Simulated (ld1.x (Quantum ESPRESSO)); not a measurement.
Pm ultrasoft: all-electron and pseudo phase curves

```
Element                 : Pm
Generator               : ld1.x (Quantum ESPRESSO) 7.5
Type                    : ultrasoft
Functional              : PBE
Relativity              : scalar-relativistic
Frozen core             : [Kr] 4d10
Valence charge          : 15
Reference configuration : 4f5 5s2 5p6 5d0 6s2 6p0
Partial waves           : 5s (bound): rcut 1.90, rcutus 2.40 bohr; 6s (bound): rcut 1.90, rcutus 2.40 bohr; 5p (bound): rcut 2.25, rcutus 2.45 bohr; 6p (bound, empty): rcut 2.25, rcutus 2.45 bohr; 5d (bound, empty): rcut 2.10, rcutus 2.35 bohr; 5d channel at 0.35 Ry: rcut 2.10, rcutus 2.35 bohr; 4f (bound): rcut 1.25, rcutus 1.75 bohr; 4f channel at 2.4 Ry: rcut 1.25, rcutus 1.75 bohr
Local potential         : all-electron potential smoothed inside 1.45 bohr (lloc = -1)
Core correction         : none
Augmentation charge     : PSQ, inside the norm-conserving radii
```

The phase is arctan(r·u′/u) with u = r·R(r), unwrapped; energies in Ry, scanned from -5 to 5 Ry. A pole is an energy at which the radial function vanishes at the test radius. The pseudo phase is shifted by a multiple of π to meet the all-electron one at the reference energy, and phase errors are pseudo minus all-electron; the curves can meet again beyond the range given. Levels narrower than the energy grid can be missing from the lists of poles.

Q: For each channel, where are the poles, and over which energies does the pseudopotential scatter like the atom?

A:

```json
{"channel": "s", "radius (bohr)": "2.64", "reference energy (Ry)": "-0.26", "poles, all-electron": "-2.88, 4.49", "poles, pseudo": "-3.32, -2.88, 4.81", "unbroken range about the reference energy with phases within 0.05 rad": "above -3.2", "phase error 1 Ry above the reference energy (rad)": "+0.011"}
{"channel": "p", "radius (bohr)": "2.64", "reference energy (Ry)": "-0.09", "poles, all-electron": "-1.23", "poles, pseudo": "-1.23, 4.46", "unbroken range about the reference energy with phases within 0.05 rad": "below 1.6", "phase error 1 Ry above the reference energy (rad)": "-0.004"}
{"channel": "d", "radius (bohr)": "2.64", "reference energy (Ry)": "-0.13", "poles, all-electron": "1.26", "poles, pseudo": "1.26", "unbroken range about the reference energy with phases within 0.05 rad": "below 3.6", "phase error 1 Ry above the reference energy (rad)": "-0.000"}
{"channel": "f", "radius (bohr)": "2.64", "reference energy (Ry)": "-0.16", "poles, all-electron": "-0.07, 4.46", "poles, pseudo": "-0.07, 4.51", "unbroken range about the reference energy with phases within 0.05 rad": "the whole range", "phase error 1 Ry above the reference energy (rad)": "+0.001"}
```

Note: ghost state, extra bound levels that the all-electron valence spectrum of the same l lacks: s at -45.3 eV (p not tested). A true bound ghost makes a file unfit for plane-wave use. Its overlap operator is not positive definite in a basis up to 400 Ry (lowest eigenvalue p -0.05), so the file is unfit for use: the generalised eigenproblem breaks down once the basis is large enough, and its test numbers describe a broken file.

Phases in the f channel:

```json
{"E (Ry)": "-5.00", "all-electron": "1.412", "pseudo": "1.412"}
{"E (Ry)": "-4.74", "all-electron": "1.408", "pseudo": "1.408"}
{"E (Ry)": "-4.48", "all-electron": "1.404", "pseudo": "1.404"}
{"E (Ry)": "-4.22", "all-electron": "1.400", "pseudo": "1.400"}
{"E (Ry)": "-3.96", "all-electron": "1.395", "pseudo": "1.395"}
{"E (Ry)": "-3.70", "all-electron": "1.390", "pseudo": "1.390"}
{"E (Ry)": "-3.44", "all-electron": "1.384", "pseudo": "1.384"}
{"E (Ry)": "-3.18", "all-electron": "1.378", "pseudo": "1.378"}
{"E (Ry)": "-2.92", "all-electron": "1.371", "pseudo": "1.371"}
{"E (Ry)": "-2.66", "all-electron": "1.363", "pseudo": "1.363"}
{"E (Ry)": "-2.40", "all-electron": "1.354", "pseudo": "1.355"}
{"E (Ry)": "-2.14", "all-electron": "1.344", "pseudo": "1.345"}
{"E (Ry)": "-1.88", "all-electron": "1.332", "pseudo": "1.333"}
{"E (Ry)": "-1.62", "all-electron": "1.318", "pseudo": "1.319"}
{"E (Ry)": "-1.36", "all-electron": "1.300", "pseudo": "1.301"}
{"E (Ry)": "-1.10", "all-electron": "1.277", "pseudo": "1.278"}
{"E (Ry)": "-0.84", "all-electron": "1.242", "pseudo": "1.243"}
{"E (Ry)": "-0.58", "all-electron": "1.177", "pseudo": "1.178"}
{"E (Ry)": "-0.32", "all-electron": "0.905", "pseudo": "0.906"}
{"E (Ry)": "-0.06", "all-electron": "-1.586", "pseudo": "-1.585"}
{"E (Ry)": "0.20", "all-electron": "-1.809", "pseudo": "-1.808"}
{"E (Ry)": "0.46", "all-electron": "-1.893", "pseudo": "-1.891"}
{"E (Ry)": "0.72", "all-electron": "-1.966", "pseudo": "-1.965"}
{"E (Ry)": "0.98", "all-electron": "-2.055", "pseudo": "-2.054"}
{"E (Ry)": "1.24", "all-electron": "-2.183", "pseudo": "-2.181"}
{"E (Ry)": "1.50", "all-electron": "-2.392", "pseudo": "-2.389"}
{"E (Ry)": "1.76", "all-electron": "-2.761", "pseudo": "-2.759"}
{"E (Ry)": "2.02", "all-electron": "-3.333", "pseudo": "-3.332"}
{"E (Ry)": "2.28", "all-electron": "-3.862", "pseudo": "-3.861"}
{"E (Ry)": "2.54", "all-electron": "-4.178", "pseudo": "-4.178"}
{"E (Ry)": "2.80", "all-electron": "-4.357", "pseudo": "-4.356"}
{"E (Ry)": "3.06", "all-electron": "-4.467", "pseudo": "-4.466"}
{"E (Ry)": "3.32", "all-electron": "-4.542", "pseudo": "-4.540"}
{"E (Ry)": "3.58", "all-electron": "-4.596", "pseudo": "-4.594"}
{"E (Ry)": "3.84", "all-electron": "-4.638", "pseudo": "-4.635"}
{"E (Ry)": "4.10", "all-electron": "-4.673", "pseudo": "-4.669"}
{"E (Ry)": "4.36", "all-electron": "-4.702", "pseudo": "-4.697"}
{"E (Ry)": "4.62", "all-electron": "-4.729", "pseudo": "-4.722"}
{"E (Ry)": "4.88", "all-electron": "-4.753", "pseudo": "-4.745"}
```

The calculation behind this took 1.8 s (wall time) on one thread (processor not recorded).
